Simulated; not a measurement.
input.yaml

```yaml
crystal:
  periodic: [false, false, false]
  atoms:
    - { symbol: B, position_ang: [-1.090953, 0.804372, -1.391141] }
    - { symbol: Al, position_ang: [-0.082193, 0.040474, 0.291073] }
    - { symbol: "N", position_ang: [1.399659, -0.953539, 0.187299] }
    - { symbol: O, position_ang: [-0.76984, 0.430371, 1.795844] }
    - { symbol: H, position_ang: [-1.960418, 0.200552, -1.962953] }
    - { symbol: H, position_ang: [-0.829417, 1.871276, -1.881939] }
    - { symbol: H, position_ang: [1.427429, -1.958416, 0.12423] }
    - { symbol: H, position_ang: [2.342404, -0.598786, 0.192004] }
    - { symbol: H, position_ang: [-0.436682, 0.163696, 2.645592] }
basis:
  gaussian: { orbitals: def2-SVP }
hamiltonian:
  xc: { name: BHLYP }
  dispersion: d4
phonons: {}
```

Command:

```bash
$ dft run input.yaml --threads 1 --pin off --max-ram 2048MiB --backend cpu --events-out ev --progress --plain --runs-dir out
```

Hardware: 1 thread of Intel(R) Xeon(R) Platinum 8488C (Sapphire Rapids) (shared host).

**Question.** Roughly how long does this run take, and how much memory?

**Answer.** 81 s, with a peak of 0.17 GiB, for 0 ionic steps.
